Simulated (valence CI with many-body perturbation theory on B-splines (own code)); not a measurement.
**Th XXVI: what each term of the Hamiltonian does**

Calculated by configuration interaction combined with many-body perturbation theory (CI+MBPT): five valence electrons over a frozen Dirac-Fock core [Kr] 4d10 4f14, radial functions for each j: 9 s, 9 p, 8 d, 6 f, 3 g, 1 h, with the one-electron correlation potential Σ1, the two-electron term Σ2, the three-electron term Σ3, Breit, model QED; selected CI, second order for the rest (own B-spline code, finite nucleus).

No measured spectrum was set against this ion. As an estimate, levels hold to about 250 cm⁻¹ or 0.2 % of their energy and the worst to 1 %, as in measured heavy ions of charge 2 to 7; those with d or f electrons hold less well. The list stops below the first excitations out of the core.

Each rung adds one term. CI alone is the Dirac-Coulomb CI over the frozen core; QED comes last and gives the full result, which names the levels. Energies are above (5s^2 5p1/2^2 5p3/2) J=3/2 on the same rung, in cm⁻¹.

Levels are named by their leading jj configuration (3d3/2^4 stands for four electrons in 3d with j = 3/2), which in mixed levels can hold well under half, so a name can repeat and another be missing.

```json
{"Level": "(5s^2 5p1/2 5p3/2^2) J=3/2", "CI alone": "435965"}
{"Level": "(5s^2 5p1/2 5p3/2^2) J=5/2", "CI alone": "462367"}
{"Level": "(5s^2 5p1/2 5p3/2^2) J=1/2", "CI alone": "495741"}
{"Level": "(5s^2 5p1/2^2 5d3/2) J=3/2", "CI alone": "781023"}
{"Level": "(5s^2 5p1/2^2 5d5/2) J=5/2", "CI alone": "881072"}
{"Level": "(5s^2 5p3/2^3) J=3/2", "CI alone": "936891"}
{"Level": "(5s 5p1/2^2 5p3/2^2) J=5/2", "CI alone": "954274"}
{"Level": "(5s 5p1/2^2 5p3/2^2) J=1/2", "CI alone": "1010150"}
{"Level": "(5s 5p1/2^2 5p3/2^2) J=3/2", "CI alone": "1021460"}
```

Question: What do these energies become with core correlation, Breit and QED?

Answer: (5s^2 5p1/2 5p3/2^2) J=3/2 440713 (+4748); (5s^2 5p1/2 5p3/2^2) J=5/2 466093 (+3726); (5s^2 5p1/2 5p3/2^2) J=1/2 498371 (+2630); (5s^2 5p1/2^2 5d3/2) J=3/2 783430 (+2407); (5s^2 5p1/2^2 5d5/2) J=5/2 883797 (+2726); (5s^2 5p3/2^3) J=3/2 944167 (+7276); (5s 5p1/2^2 5p3/2^2) J=5/2 955711 (+1437); (5s 5p1/2^2 5p3/2^2) J=1/2 1011480 (+1325); (5s 5p1/2^2 5p3/2^2) J=3/2 1019480 (-1985).

Question: How does the ionisation energy move along the ladder, and which term matters most?

Answer: CI alone 724.05, + Σ1 726.20, + Σ2 726.94, + Σ3 726.78, + Breit 726.24, + QED 726.17 eV. The largest step is Σ1, 2.16 eV. NIST lists 750 ± 40 eV (theoretical).

Timing: the calculation behind this took 2 min of wall time on one thread of Arm Neoverse V2. The host was shared with other jobs.
